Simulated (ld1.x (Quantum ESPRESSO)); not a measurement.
# No: TM pseudisation with LDA (PZ), scalar-relativistic reference atom.

nobelium, norm-conserving Troullier–Martins (Kleinman–Bylander form), made with ld1.x (Quantum ESPRESSO) 7.5 (LDA (PZ), scalar-relativistic). Core [Xe] 4f14, reference 5d10 5f14 6s2 6p6 6d0 7s2 7p0. Waves: 6s (bound): rc 1.90 bohr; 6p (bound): rc 1.80 bohr; 5f (bound): rc 1.25 bohr; 5d (bound): rc 0.70 bohr. Local part: the d channel. Core correction: none.

Occupied shells without a wave of their own: 7s. They enter only through the test configuration that unscreens the potential.

All-electron outer shells of the reference configuration (LDA (PZ), scalar-relativistic, ld1.x):

```tsv
shell	level (eV)	outermost node (bohr)	outermost maximum (bohr)
5s	-474.15	0.31	0.52
5p	-302.31	0.35	0.59
5d	-146.51	0.36	0.65
6s	-64.32	0.64	1.09
6p	-25.85	0.73	1.35
5f	-5.94	0.36	0.79
7s	-4.35	1.45	3.08
7p	-0.84	1.94	4.95
6d	-0.41	0.88	2.46
```

Task: Does this generation succeed?

Result: No. ld1.x (Quantum ESPRESSO) 7.5 stopped with "run_pseudo: Errors in PS-KS equation": the pseudo-atom solver did not find the valence states with the expected number of nodes, which is the usual sign of a ghost state. Before that it printed "Warning: n=2, l=0 expected 1 nodes, found 2".

Timing: the run behind this lasted 1.7 s of wall time on one thread (processor not recorded).
